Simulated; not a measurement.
Reactions of GeH6O2Si (`[OH][GeH]([OH])[SiH3]`).

Computed with an electronic-structure code on PBE0-D4/def2-TZVP structures; ΔE is electronic, products minus reactants. CCSD(T)/CBS is the MP2 limit (def2-TZVPP, def2-QZVPP) plus CCSD(T) − MP2 in def2-TZVPP, frozen cores. This one scheme is used for every species. DFT in def2-TZVPP. B3LYP here is the variant with VWN-RPA as its local correlation; programs differ in this. def2 core potentials past Kr. For Ge, Sn outer-core shells are correlated without core-valence functions, which leaves a few kJ/mol of doubt a bond. Scalar relativity is left out up to krypton. One conformer a species, not always the lowest.

```csv
reaction,PBE-D4 (kJ/mol),B3LYP-D4 (kJ/mol),ωB97M-V (kJ/mol),MP2/CBS(def2) (kJ/mol),CCSD(T)/CBS(def2) (kJ/mol)
`[OH][GeH]([OH])[SiH3]` + `C1=C[SiH2]1` → `[SiH3]C1=C[SiH2]1` + `[OH][GeH2][OH]`,1,-8,-9,-16,-10
`[OH][GeH]([OH])[SiH3]` + `C[O][Sn]([OH])([F])[F]` → `[OH][Sn]([F])([F])[SiH3]` + `C[O][GeH]([OH])[OH]`,-74,-81,-84,-82,-77
`[OH][GeH]([OH])[SiH3]` + HCl → `[OH][GeH]([OH])[Cl]` + SiH₄,-70,-82,-86,-87,-80
`[OH][GeH]([OH])[SiH3]` + `C[N]([AlH2])[AlH2]` → `[CH3][Ge]([OH])([OH])[SiH3]` + `[AlH2][NH][AlH2]`,-98,-102,-106,-114,-109
`[OH][GeH]([OH])[SiH3]` + `B1CN1` → `[SiH3]N1BC1` + `[OH][GeH2][OH]`,-39,-57,-60,-68,-60
```

Largest T1 diagnostic: 0.015, for `C[O][Sn]([OH])([F])[F]`.

Wall-clock times of runs on species here: PBE0-D4/def2-TZVP vibrational analysis (14 runs), 1.5 s to 4.3 min each. They ran on 2 to 4 threads of various AMD EPYC, Arm Neoverse and Intel Xeon processors (where recorded), plus one NVIDIA H100 GPU for one of the runs. Some shared hosts and GPUs; development build.
